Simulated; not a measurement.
All-electron atom: neutral moscovium in [Rn] 5f14 6d10 7s1 7p3 6f1 (a chosen configuration; the ground configuration is not known). All-electron calculation, Dirac Kohn-Sham, PBE, spin-unpolarised, spherical densities, finite nucleus; open shells fill j = l - 1/2 first; Fermi nuclear charge, rms radius 6.1 fm (estimated from 0.836 A^(1/3) + 0.57 fm). Program: a radial shooting solver on a logarithmic mesh with Libxc functionals.

Spin-orbit splittings of the eigenvalues, e(l+1/2) - e(l-1/2), with zeta = 2 splitting/(2l+1) and mean radii in bohr:

shell,occ.,splitting (eV),zeta (eV),<r> j=l-1/2,<r> j=l+1/2
2p,6,12650,8432,0.02928,0.04324
3p,6,3072,2048,0.09357,0.1185
3d,10,505.8,202.3,0.1008,0.1074
4p,6,883.1,588.7,0.2133,0.2583
4d,10,138.2,55.26,0.2494,0.2611
4f,14,41.01,11.72,0.2401,0.2455
5p,6,257.7,171.8,0.4353,0.5223
5d,10,35.75,14.30,0.5488,0.5740
5f,14,7.936,2.268,0.6501,0.6654
6p,6,57.44,38.29,0.9147,1.136
6d,10,4.983,1.993,1.412,1.509
6f,1,0.00007714,0.00002204,16.95,16.95
7p,3,6.171,4.114,2.396,3.217

Cost: the run behind this took 0.25 s (wall time) on one thread (processor not recorded).
